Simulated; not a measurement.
Reactions of C3H9BO (`BC(C)CO`).

Program: an electronic-structure code. Geometries: PBE0-D4/def2-TZVP. ΔE: electronic, gas phase. CCSD(T)/CBS is the MP2 limit (def2-TZVPP, def2-QZVPP) plus CCSD(T) − MP2 in def2-TZVPP, frozen cores. Functionals use def2-TZVPP. For Ga outer-core shells are correlated without core-valence functions, which leaves a few kJ/mol of doubt a bond. Scalar relativity is left out up to krypton. Each species was taken in one conformer, which may not be the lowest. Close contacts that the SMILES don't draw, and that count in the energies: O···B 1.76 Å in `BC(C)CO`.

| reaction | B2PLYP (kJ/mol) | HF/CBS(def2) (kJ/mol) |
| --- | --- | --- |
| `BC(C)CO` + `B[S][AlH2]` → `BSB` + `C[CH]([AlH2])CO` | 56 | 39 |
| `BC(C)CO` + `OB[SiH3]` → `COB[SiH3]` + `BCCO` | 40 | 6 |
| `BC(C)CO` + `CSC` → `BSC` + `CC(C)CO` | -118 | -130 |
| `BC(C)CO` + `[OH][GaH2]` → `B[O][GaH2]` + `CCCO` | -143 | -184 |
| `BC(C)CO` + `NB(N)O` → `CNB(N)O` + `BCCO` | 32 | 3 |
| `BC(C)CO` + `CS[SiH2]O` → `BO[SiH2]SC` + `CCCO` | -140 | -176 |
| `BC(C)CO` + `CCN` → `BNCC` + `CCCO` | -164 | -185 |
| `BC(C)CO` + `OC[SiH2]Cl` → `BOC[SiH2]Cl` + `CCCO` | -156 | -188 |
| `BC(C)CO` + `CB[SiH3]` → `BBC` + `CC([SiH3])CO` | 0 | -25 |
| `BC(C)CO` + `CO[SiH3]` → `B[SiH2]OC` + `CCCO` | 23 | -6 |

Task: Give the CCSD(T)/CBS values in the same order. (Estimate.)

Result: Computed: 59, 49, -116, -131, 39, -133, -156, -147, 2, 26 kJ/mol.

Largest T1 diagnostic: 0.016, for `B[O][GaH2]`.

Wall-clock times of runs on species here (5 to 15 atoms): PBE0-D4/def2-TZVPP single point (26 runs), 1.2 to 6 s each on 2 to 4 threads; PBE0-D4/def2-TZVP vibrational analysis (19 runs), 47 s to 3 min each on 2 threads. They ran on various Arm Neoverse and Intel Xeon processors (where recorded). Some hosts were shared, and the program was a development build.
